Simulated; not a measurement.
Consider the formal exchange of groups at a B–C bond: `N=CBCCF` + BH₃ → `BBC=N` + `CCF`.

Isolated molecules relaxed with PBE0-D4/def2-TZVP; ΔE leaves out vibrations. CCSD(T)/CBS is the MP2 limit (def2-TZVPP, def2-QZVPP) plus CCSD(T) − MP2 in def2-TZVPP, frozen cores. This one scheme is used for every species. Functionals use def2-TZVPP. HSE06 is defined as in plane-wave codes. One conformer a species, not always the lowest.

`N=CBCCF`:

Z-matrix (Å, degrees):
```
C
C 1 1.509
B 1 1.559 2 117.4
H 1 1.102 2 109.2 3 121.1
H 1 1.098 2 110.3 3 -125.8
F 2 1.389 1 109.5 3 59.0
H 2 1.095 1 111.6 3 -59.8
H 2 1.094 1 112.4 3 177.9
C 3 1.566 1 125.0 2 9.9
H 3 1.202 1 118.7 2 -174.7
N 9 1.277 3 122.7 1 158.0
H 9 1.095 3 121.7 1 -17.7
H 11 1.025 9 109.6 3 5.2
```

BH₃:

```xyz
4

B     0.000    0.000    0.000
H    -1.108    0.127    0.425
H     0.186   -0.040   -1.178
H     0.922   -0.088    0.753
```

`BBC=N`:

```xyz
9

B    -1.210   -0.881    0.498
B     0.334   -0.345    0.512
C     0.768    0.998   -0.158
N     0.877    1.183   -1.413
H    -1.955   -0.669    1.413
H    -1.662   -1.502   -0.424
H     1.208   -0.987    1.032
H     1.053    1.846    0.481
H     0.586    0.356   -1.940
```

`CCF`:

Cartesian coordinates in Å:
```
C 0.183 -0.049 -0.746
C -0.105 0.060 0.726
F -1.457 -0.133 0.962
H 1.250 0.103 -0.928
H -0.373 0.705 -1.306
H -0.092 -1.036 -1.122
H 0.157 1.048 1.115
H 0.438 -0.697 1.299
```

CCSD(T)/CBS gives +8.5 kJ/mol.

Q: Another level gave -8.5 kJ/mol. Which?
A. revPBE/def2-TZVPP
B. HSE06/def2-TZVPP
C. ωB97X-V/def2-TZVPP
D. r2SCAN0/def2-TZVPP

A: B. HSE06 -8.5, ωB97X-V 5.1, r2SCAN0 -3.3, revPBE -21.0 kJ/mol.

Largest T1 diagnostic among the species: 0.015.

At CCSD(T), def2-SVP lies +9.3 kJ/mol from the extrapolated value and def2-TZVPP +3.0 kJ/mol. From r2SCAN to r2SCAN0 (25 % exact exchange), in def2-TZVPP and without D4, ΔE moves by +7.9 kJ/mol.

CCSD(T)/CBS has its own doubt, a few kJ/mol and more with outer-core shells, so smaller differences from it don't rank the levels.

Wall times of runs on species here (4 to 13 atoms): CCSD(T)/def2-SVP single point (4 runs), 0.3 to 12 s each; PBE0-D4/def2-TZVPP single point (4 runs), 0.45 to 4.2 s each; wB97X-V/def2-TZVPP single point (4 runs), 1.3 to 12 s each; MP2/def2-QZVPP single point (3 runs), 10 to 48 s each; CCSD(T)/def2-TZVPP single point (4 runs), 0.85 s to 5.3 min each; PBE0-D4/def2-TZVP vibrational analysis (4 runs), 3.5 s to 5.5 min each. They ran on 2 to 4 threads of Arm Neoverse N1 or Intel Xeon Platinum 8375C (where recorded). Some hosts were shared with other jobs. The program was a development build.
